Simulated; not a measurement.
Reactions of B2H6OSi, SMILES `BOB[SiH3]`.

Calculated with an electronic-structure code (gas phase, PBE0-D4/def2-TZVP geometries, no zero-point term in ΔE). CBS: MP2 limit from def2 TZ/QZ plus the TZ coupled-cluster correction, frozen cores. This one scheme is used for every species, atoms too. DFT in def2-TZVPP. B3LYP here is the variant with VWN-RPA as its local correlation; programs differ in this. Open shells (•) are unrestricted, without spin–orbit coupling. Spin–orbit coupling would lower the free atoms: a little for B, O, Si. Elements past krypton have def2 core potentials. For Ga, Ge, In outer-core shells are correlated without core-valence functions, so the limit isn't a true one: a few kJ/mol of doubt a bond, and 10 to 20 or more in all where bonds break to atoms. Scalar relativity is left out up to krypton. Each species was taken in one conformer, which may not be the lowest.

```
                                                            reaction  CCSD(T)/CBS(def2) (kcal/mol)
                   `BOB[SiH3]` + `N[SiH3]` → `[SiH3]BN[SiH3]` + `BO`                          -8.6
         `BOB[SiH3]` + `O[Si](O)(O)O` → `BO[Si](O)(O)O` + `OB[SiH3]`                          -5.0
                                `BOB[SiH3]` → 2 B• + 6 H• + O• + Si•                             ?
       `BOB[SiH3]` + `O[Si](O)(F)Cl` → `O[Si](F)(Cl)O[SiH3]` + `BOB`                         -30.6
               `BOB[SiH3]` + `N=C=C(O)F` → `OC(F)=C=N[SiH3]` + `BOB`                         -17.5
`BOB[SiH3]` + `[OH][In]([F])[SH]` → `[F][In]([SH])[O][SiH3]` + `BOB`                         -29.8
           `BOB[SiH3]` + `[CH3][GaH2]` → `B[CH2][GaH2]` + `OB[SiH3]`                             ?
 `BOB[SiH3]` + `O[SiH2][GeH2][F]` → `BO[SiH2][GeH2][F]` + `OB[SiH3]`                          -6.4
                           `BOB[SiH3]` + CH₃NH₂ → `CN[SiH3]` + `BOB`                         -16.4
                           `BOB[SiH3]` + `C=N` → `C=NB[SiH3]` + `BO`                             ?
```

Question: Fill in the missing values. (Best estimate.)

Answer: the program gave: `BOB[SiH3]` → 2 B• + 6 H• + O• + Si•: +833.7 kcal/mol; `BOB[SiH3]` + `[CH3][GaH2]` → `B[CH2][GaH2]` + `OB[SiH3]`: +16.4 kcal/mol; `BOB[SiH3]` + `C=N` → `C=NB[SiH3]` + `BO`: -6.5 kcal/mol.

Largest T1 diagnostic: 0.017, for `C=NB[SiH3]`.

Wall times of runs on species here (5 to 12 atoms): PBE0-D4/def2-TZVPP single point (22 runs), 0.6 to 6.5 s each on 2 to 4 threads, plus one NVIDIA H100 GPU for one of the runs; PBE0-D4/def2-TZVP relaxation (22 runs), 3.9 s to 2.6 min each on 2 to 4 threads, plus one NVIDIA H100 GPU for 2 of the runs; CCSD(T)/def2-TZVPP single point (22 runs), 2.5 s to 7.3 min each on 2 to 4 threads, plus one NVIDIA H100 GPU for 4 of the runs; PBE0-D4/def2-TZVP vibrational analysis (15 runs), 11 s to 4.4 min each on 2 to 4 threads. They ran on various AMD EPYC, Arm Neoverse and Intel Xeon processors (where recorded). Some hosts and some GPUs were shared with other jobs. The program was a development build.
